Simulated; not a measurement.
## Molecular dynamics of CH$_{7}$BO$_{2}$

Input file:

```yaml
crystal:
  periodic: [false, false, false]
  atoms:
    - { symbol: B, position_ang: [0.177725, 0.179274, 0.405704] }
    - { symbol: O, position_ang: [-0.747472, -0.550235, 1.431783] }
    - { symbol: H, position_ang: [-1.546728, -0.89712, 1.064409] }
    - { symbol: H, position_ang: [1.335419, -0.121608, 0.558541] }
    - { symbol: H, position_ang: [-0.277896, 0.142151, -0.711279] }
    - { symbol: O, position_ang: [-0.173693, 1.495918, 1.145028] }
    - { symbol: C, position_ang: [0.792575, 2.333332, 1.714276] }
    - { symbol: H, position_ang: [1.452814, 1.781404, 2.385747] }
    - { symbol: H, position_ang: [1.393034, 2.786304, 0.926888] }
    - { symbol: H, position_ang: [0.291369, 3.123953, 2.270376] }
    - { symbol: H, position_ang: [-0.75725, 0.610125, 1.716328] }
basis:
  gaussian: { orbitals: def2-SVP }
hamiltonian:
  xc: hf
md:
  timestep: 0.5
  n_steps: 200
  ensemble: nve
  temperature: 300.0
  initial_velocities: maxwell_boltzmann
  seed: 3654
```

Command:

```bash
$ dft run input.yaml --threads 1 --pin off --max-ram 2048MiB --backend cpu --events-out ev --progress --plain --runs-dir out
```

It starts at the highest image of a converged band, a first-order saddle point between two minima.

Output, in part (one step line in 3, the closing report, with atoms numbered from 0):

```
md step     0: t =     0.00 fs  T =   300.0 K  F+E_penalty+E_count = -5882.24381328 eV  E_kin = 0.349002 eV  conserved = -5881.89481129 eV  (35 SCF iters)
md step     3: t =     1.50 fs  T =   232.7 K  F+E_penalty+E_count = -5882.16411039 eV  E_kin = 0.270677 eV  conserved = -5881.89343363 eV  (33 SCF iters)
md step     6: t =     3.00 fs  T =   151.2 K  F+E_penalty+E_count = -5882.06850620 eV  E_kin = 0.175850 eV  conserved = -5881.89265623 eV  (34 SCF iters)
md step     9: t =     4.50 fs  T =   143.4 K  F+E_penalty+E_count = -5882.06000154 eV  E_kin = 0.166812 eV  conserved = -5881.89318935 eV  (34 SCF iters)
md step    12: t =     6.00 fs  T =   173.5 K  F+E_penalty+E_count = -5882.09485767 eV  E_kin = 0.201892 eV  conserved = -5881.89296596 eV  (34 SCF iters)
md step    15: t =     7.50 fs  T =   245.9 K  F+E_penalty+E_count = -5882.18003715 eV  E_kin = 0.286094 eV  conserved = -5881.89394276 eV  (34 SCF iters)
md step    18: t =     9.00 fs  T =   270.9 K  F+E_penalty+E_count = -5882.21018486 eV  E_kin = 0.315104 eV  conserved = -5881.89508065 eV  (32 SCF iters)
md step    21: t =    10.50 fs  T =   237.5 K  F+E_penalty+E_count = -5882.16808292 eV  E_kin = 0.276298 eV  conserved = -5881.89178473 eV  (34 SCF iters)
md step    24: t =    12.00 fs  T =   390.3 K  F+E_penalty+E_count = -5882.34985544 eV  E_kin = 0.454099 eV  conserved = -5881.89575634 eV  (33 SCF iters)
md step    27: t =    13.50 fs  T =   440.6 K  F+E_penalty+E_count = -5882.40724813 eV  E_kin = 0.512520 eV  conserved = -5881.89472774 eV  (34 SCF iters)
md step    30: t =    15.00 fs  T =   408.3 K  F+E_penalty+E_count = -5882.36763801 eV  E_kin = 0.474942 eV  conserved = -5881.89269552 eV  (36 SCF iters)
md step    33: t =    16.50 fs  T =   513.2 K  F+E_penalty+E_count = -5882.49017436 eV  E_kin = 0.597080 eV  conserved = -5881.89309409 eV  (36 SCF iters)
md step    36: t =    18.00 fs  T =   679.4 K  F+E_penalty+E_count = -5882.68805127 eV  E_kin = 0.790392 eV  conserved = -5881.89765897 eV  (33 SCF iters)
md step    39: t =    19.50 fs  T =   642.5 K  F+E_penalty+E_count = -5882.63798427 eV  E_kin = 0.747390 eV  conserved = -5881.89059391 eV  (32 SCF iters)
md step    42: t =    21.00 fs  T =   839.3 K  F+E_penalty+E_count = -5882.87533311 eV  E_kin = 0.976429 eV  conserved = -5881.89890420 eV  (32 SCF iters)
md step    45: t =    22.50 fs  T =   773.1 K  F+E_penalty+E_count = -5882.79346975 eV  E_kin = 0.899349 eV  conserved = -5881.89412055 eV  (32 SCF iters)
md step    48: t =    24.00 fs  T =   680.9 K  F+E_penalty+E_count = -5882.68408330 eV  E_kin = 0.792158 eV  conserved = -5881.89192497 eV  (33 SCF iters)
md step    51: t =    25.50 fs  T =   811.0 K  F+E_penalty+E_count = -5882.83988043 eV  E_kin = 0.943483 eV  conserved = -5881.89639721 eV  (32 SCF iters)
md step    54: t =    27.00 fs  T =   745.8 K  F+E_penalty+E_count = -5882.76279592 eV  E_kin = 0.867585 eV  conserved = -5881.89521049 eV  (33 SCF iters)
md step    57: t =    28.50 fs  T =   727.4 K  F+E_penalty+E_count = -5882.73969045 eV  E_kin = 0.846221 eV  conserved = -5881.89346920 eV  (33 SCF iters)
md step    60: t =    30.00 fs  T =   865.1 K  F+E_penalty+E_count = -5882.90345951 eV  E_kin = 1.006440 eV  conserved = -5881.89701956 eV  (32 SCF iters)
md step    63: t =    31.50 fs  T =   769.0 K  F+E_penalty+E_count = -5882.78760417 eV  E_kin = 0.894639 eV  conserved = -5881.89296483 eV  (33 SCF iters)
md step    66: t =    33.00 fs  T =   804.4 K  F+E_penalty+E_count = -5882.82910569 eV  E_kin = 0.935775 eV  conserved = -5881.89333028 eV  (32 SCF iters)
md step    69: t =    34.50 fs  T =   898.5 K  F+E_penalty+E_count = -5882.94335699 eV  E_kin = 1.045231 eV  conserved = -5881.89812623 eV  (33 SCF iters)
md step    72: t =    36.00 fs  T =   810.3 K  F+E_penalty+E_count = -5882.83359189 eV  E_kin = 0.942677 eV  conserved = -5881.89091450 eV  (34 SCF iters)
md step    75: t =    37.50 fs  T =   953.8 K  F+E_penalty+E_count = -5883.00730766 eV  E_kin = 1.109543 eV  conserved = -5881.89776439 eV  (33 SCF iters)
md step    78: t =    39.00 fs  T =   915.1 K  F+E_penalty+E_count = -5882.95810972 eV  E_kin = 1.064569 eV  conserved = -5881.89354038 eV  (34 SCF iters)
md step    81: t =    40.50 fs  T =   935.7 K  F+E_penalty+E_count = -5882.98173204 eV  E_kin = 1.088575 eV  conserved = -5881.89315662 eV  (37 SCF iters)
md step    84: t =    42.00 fs  T =  1042.9 K  F+E_penalty+E_count = -5883.11086208 eV  E_kin = 1.213203 eV  conserved = -5881.89765934 eV  (37 SCF iters)
md step    87: t =    43.50 fs  T =   893.1 K  F+E_penalty+E_count = -5882.93141328 eV  E_kin = 1.039015 eV  conserved = -5881.89239872 eV  (34 SCF iters)
md step    90: t =    45.00 fs  T =   909.6 K  F+E_penalty+E_count = -5882.95460511 eV  E_kin = 1.058195 eV  conserved = -5881.89640961 eV  (34 SCF iters)
md step    93: t =    46.50 fs  T =   905.8 K  F+E_penalty+E_count = -5882.94886613 eV  E_kin = 1.053706 eV  conserved = -5881.89515990 eV  (37 SCF iters)
md step    96: t =    48.00 fs  T =   823.5 K  F+E_penalty+E_count = -5882.85031478 eV  E_kin = 0.958060 eV  conserved = -5881.89225467 eV  (37 SCF iters)
md step    99: t =    49.50 fs  T =   943.3 K  F+E_penalty+E_count = -5882.99201417 eV  E_kin = 1.097352 eV  conserved = -5881.89466183 eV  (37 SCF iters)
md step   102: t =    51.00 fs  T =  1017.6 K  F+E_penalty+E_count = -5883.08055766 eV  E_kin = 1.183780 eV  conserved = -5881.89677746 eV  (37 SCF iters)
md step   105: t =    52.50 fs  T =   977.3 K  F+E_penalty+E_count = -5883.03086055 eV  E_kin = 1.136962 eV  conserved = -5881.89389877 eV  (34 SCF iters)
md step   108: t =    54.00 fs  T =  1028.5 K  F+E_penalty+E_count = -5883.09219696 eV  E_kin = 1.196486 eV  conserved = -5881.89571072 eV  (33 SCF iters)
md step   111: t =    55.50 fs  T =   971.9 K  F+E_penalty+E_count = -5883.02479863 eV  E_kin = 1.130642 eV  conserved = -5881.89415700 eV  (37 SCF iters)
md step   114: t =    57.00 fs  T =   952.5 K  F+E_penalty+E_count = -5883.00146858 eV  E_kin = 1.108083 eV  conserved = -5881.89338572 eV  (37 SCF iters)
md step   117: t =    58.50 fs  T =   997.2 K  F+E_penalty+E_count = -5883.05674773 eV  E_kin = 1.160135 eV  conserved = -5881.89661268 eV  (35 SCF iters)
md step   120: t =    60.00 fs  T =   950.5 K  F+E_penalty+E_count = -5882.99822655 eV  E_kin = 1.105708 eV  conserved = -5881.89251902 eV  (34 SCF iters)
md step   123: t =    61.50 fs  T =  1040.9 K  F+E_penalty+E_count = -5883.10756333 eV  E_kin = 1.210885 eV  conserved = -5881.89667857 eV  (33 SCF iters)
md step   126: t =    63.00 fs  T =   998.7 K  F+E_penalty+E_count = -5883.05682352 eV  E_kin = 1.161856 eV  conserved = -5881.89496784 eV  (34 SCF iters)
md step   129: t =    64.50 fs  T =   926.1 K  F+E_penalty+E_count = -5882.96988208 eV  E_kin = 1.077388 eV  conserved = -5881.89249386 eV  (34 SCF iters)
md step   132: t =    66.00 fs  T =  1006.0 K  F+E_penalty+E_count = -5883.06636203 eV  E_kin = 1.170355 eV  conserved = -5881.89600715 eV  (34 SCF iters)
md step   135: t =    67.50 fs  T =   978.6 K  F+E_penalty+E_count = -5883.03258966 eV  E_kin = 1.138410 eV  conserved = -5881.89417949 eV  (34 SCF iters)
md step   138: t =    69.00 fs  T =   980.4 K  F+E_penalty+E_count = -5883.03534931 eV  E_kin = 1.140567 eV  conserved = -5881.89478275 eV  (33 SCF iters)
md step   141: t =    70.50 fs  T =  1050.7 K  F+E_penalty+E_count = -5883.11822945 eV  E_kin = 1.222294 eV  conserved = -5881.89593544 eV  (34 SCF iters)
md step   144: t =    72.00 fs  T =  1006.4 K  F+E_penalty+E_count = -5883.06507162 eV  E_kin = 1.170763 eV  conserved = -5881.89430826 eV  (34 SCF iters)
md step   147: t =    73.50 fs  T =   965.9 K  F+E_penalty+E_count = -5883.01734632 eV  E_kin = 1.123684 eV  conserved = -5881.89366255 eV  (38 SCF iters)
md step   150: t =    75.00 fs  T =   982.5 K  F+E_penalty+E_count = -5883.03864005 eV  E_kin = 1.142991 eV  conserved = -5881.89564893 eV  (38 SCF iters)
md step   153: t =    76.50 fs  T =   951.1 K  F+E_penalty+E_count = -5883.00148317 eV  E_kin = 1.106455 eV  conserved = -5881.89502817 eV  (38 SCF iters)
md step   156: t =    78.00 fs  T =   938.5 K  F+E_penalty+E_count = -5882.98647519 eV  E_kin = 1.091787 eV  conserved = -5881.89468842 eV  (37 SCF iters)
md step   159: t =    79.50 fs  T =   912.7 K  F+E_penalty+E_count = -5882.95645588 eV  E_kin = 1.061788 eV  conserved = -5881.89466782 eV  (37 SCF iters)
md step   162: t =    81.00 fs  T =   902.0 K  F+E_penalty+E_count = -5882.94284504 eV  E_kin = 1.049353 eV  conserved = -5881.89349200 eV  (38 SCF iters)
md step   165: t =    82.50 fs  T =   955.6 K  F+E_penalty+E_count = -5883.00782712 eV  E_kin = 1.111739 eV  conserved = -5881.89608803 eV  (37 SCF iters)
md step   168: t =    84.00 fs  T =   910.6 K  F+E_penalty+E_count = -5882.95371939 eV  E_kin = 1.059395 eV  conserved = -5881.89432405 eV  (38 SCF iters)
md step   171: t =    85.50 fs  T =   901.1 K  F+E_penalty+E_count = -5882.94200362 eV  E_kin = 1.048289 eV  conserved = -5881.89371511 eV  (38 SCF iters)
md step   174: t =    87.00 fs  T =   963.5 K  F+E_penalty+E_count = -5883.01772175 eV  E_kin = 1.120865 eV  conserved = -5881.89685694 eV  (34 SCF iters)
md step   177: t =    88.50 fs  T =   888.7 K  F+E_penalty+E_count = -5882.92679102 eV  E_kin = 1.033852 eV  conserved = -5881.89293877 eV  (34 SCF iters)
md step   180: t =    90.00 fs  T =   924.2 K  F+E_penalty+E_count = -5882.96937367 eV  E_kin = 1.075147 eV  conserved = -5881.89422670 eV  (38 SCF iters)
md step   183: t =    91.50 fs  T =   996.8 K  F+E_penalty+E_count = -5883.05583319 eV  E_kin = 1.159602 eV  conserved = -5881.89623097 eV  (34 SCF iters)
md step   186: t =    93.00 fs  T =   909.6 K  F+E_penalty+E_count = -5882.95296146 eV  E_kin = 1.058196 eV  conserved = -5881.89476512 eV  (34 SCF iters)
md step   189: t =    94.50 fs  T =   868.4 K  F+E_penalty+E_count = -5882.90516107 eV  E_kin = 1.010241 eV  conserved = -5881.89492011 eV  (34 SCF iters)
md step   192: t =    96.00 fs  T =   851.8 K  F+E_penalty+E_count = -5882.88556525 eV  E_kin = 0.990884 eV  conserved = -5881.89468170 eV  (34 SCF iters)
md step   195: t =    97.50 fs  T =   811.2 K  F+E_penalty+E_count = -5882.83725602 eV  E_kin = 0.943656 eV  conserved = -5881.89360050 eV  (37 SCF iters)
md step   198: t =    99.00 fs  T =   854.2 K  F+E_penalty+E_count = -5882.88836362 eV  E_kin = 0.993753 eV  conserved = -5881.89461075 eV  (35 SCF iters)
md step   200: t =   100.00 fs  T =   888.5 K  F+E_penalty+E_count = -5882.92911760 eV  E_kin = 1.033621 eV  conserved = -5881.89549663 eV  (56 SCF iters)
Total energy: -5882.92911760 eV, -216.1936574792 hartree
Atom 0 at     0.629680     1.018181     0.116235 Å, force    -0.139423    -0.197913    -0.213824 eV/Å
Atom 1 at    -1.760703    -2.083047     2.045600 Å, force     2.360375    -2.101413    -1.093248 eV/Å
Atom 2 at    -1.724392    -1.843158     1.138607 Å, force    -0.017143     0.082716    -0.342443 eV/Å
Atom 3 at     1.401558     0.201272     0.532249 Å, force     0.170486     0.091938     0.300685 eV/Å
Atom 4 at    -0.083256     0.759185    -0.790101 Å, force    -0.173868    -0.274650    -0.535249 eV/Å
Atom 5 at     0.468776     2.238123     0.606730 Å, force    -0.921520    -0.231499    -0.891626 eV/Å
Atom 6 at     0.979802     2.735941     1.771116 Å, force     2.230879     1.496683    -1.056496 eV/Å
Atom 7 at     2.088076     2.735053     1.701882 Å, force    -0.475703     0.379527     0.162002 eV/Å
Atom 8 at     0.622894     3.776186     1.863539 Å, force     0.144960    -0.666962     0.506621 eV/Å
Atom 9 at     0.763100     2.096063     2.567755 Å, force    -0.847558    -0.626198     1.753105 eV/Å
Atom 10 at    -2.370267    -1.544822     2.425482 Å, force    -2.331486     2.047771     1.410473 eV/Å
Dipole moment:    -0.057046     0.387467     0.120866 e Å
```

All steps were run. The conserved energy stayed within 0.46 meV per atom of its start (net change -0.062 meV per atom), so the integration is sound. The kinetic energy rose, since the run started high on the potential surface and went downhill. It ends in pieces (CH5BO + H2O), so much of that is their flight and rotation, not heat. A run of 0.1 ps of so small a system gives no equilibrium averages. The orbitals stay closed-shell, which can raise the energy where a bond breaks towards radicals; this wasn't checked here.

Between its relaxed ends the band would form B1–O6, O2–H11 and break B1–O2, O6–H11. These pairs go: B1–O6 1.55 → 1.32 Å, O2–H11 1.19 → 0.90 Å, B1–O2 1.56 → 4.37 Å, O6–H11 1.20 → 5.07 Å. In the last frame they stand as after the step (other bonds may differ from the relaxed reactants and products). It ends as CH5BO + H2O. Pairs count as bonded within 1.25 times the sum of covalent radii (0.12 Å more for H–H).

Last frame:

```xyz
11
Properties=species:S:1:pos:R:3
B 0.630 1.018 0.116
O -1.761 -2.083 2.046
H -1.724 -1.843 1.139
H 1.402 0.201 0.532
H -0.083 0.759 -0.790
O 0.469 2.238 0.607
C 0.980 2.736 1.771
H 2.088 2.735 1.702
H 0.623 3.776 1.863
H 0.763 2.096 2.568
H -2.370 -1.545 2.425
```

Time of the run: 3.6 min on 1 thread of Arm Neoverse V2, with other jobs on the host, peak memory 0.15 GiB.
